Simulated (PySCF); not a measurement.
A species of formula C2H10Si2 has this rotational fingerprint, computed with PBE0-D3(BJ)/def2-SVP geometry optimisation, gas phase in PySCF:

| Quantity | Value |
| --- | --- |
| Rotational constants | A = 6175, B = 2270, C = 1835 MHz |
| Dipole components | \|μa\| = 0.99 D, \|μb\| = 0.16 D, \|μc\| = 0.23 D |
| Inertial defect | -29.09 u·Å² |
| κ | -0.80 |

Problem. Which candidate fits, each taken in the one conformer that was computed?
A. `[CH3:1][CH2:2][SiH2:3][SiH3:4]` with C1–C2–Si3–Si4 -59°
B. `[SiH3:1][CH2:2][CH2:3][SiH3:4]` with Si1–C2–C3–Si4 180°
C. SiHMe2(SiH3) (`[H][Si](C)(C)[SiH3]`)

Solution. A. It is CC[SiH2][SiH3], an asymmetric top, point group C1. The candidates at the same level (rigid rotor, commonest isotopes):

```json
{"SMILES": "[H][Si](C)(C)[SiH3]", "A (MHz)": "5026", "B (MHz)": "2684", "C (MHz)": "1991", "μa (D)": "1.11", "μb (D)": "0.00", "μc (D)": "0.39", "Δ (u·Å²)": "-35.06", "point group": "near Cs", "rotor": "asymmetric top"}
{"SMILES": "CC[SiH2][SiH3]", "A (MHz)": "6175", "B (MHz)": "2270", "C (MHz)": "1835", "μa (D)": "0.99", "μb (D)": "0.16", "μc (D)": "0.23", "Δ (u·Å²)": "-29.09", "point group": "C1", "rotor": "asymmetric top"}
{"SMILES": "[SiH3]CC[SiH3]", "A (MHz)": "17793", "B (MHz)": "1397", "C (MHz)": "1358", "μa (D)": "0.00", "μb (D)": "0.00", "μc (D)": "0.00", "Δ (u·Å²)": "-18.09", "point group": "C2h", "rotor": "near-prolate asymmetric top"}
```

`[H][Si](C)(C)[SiH3]` has A 19 % too low; `[SiH3]CC[SiH3]` has A 188 % too high. No structure here is proved a minimum.

Timing: 3 timed runs behind this (PBE0-D3(BJ)/def2-SVP geometry optimisation; inputs of 14 atoms) took 21 to 48 s of wall time each, on one thread of Arm Neoverse V1 or Arm Neoverse V2 (where recorded). Some hosts were shared with other jobs, which can slow a run.
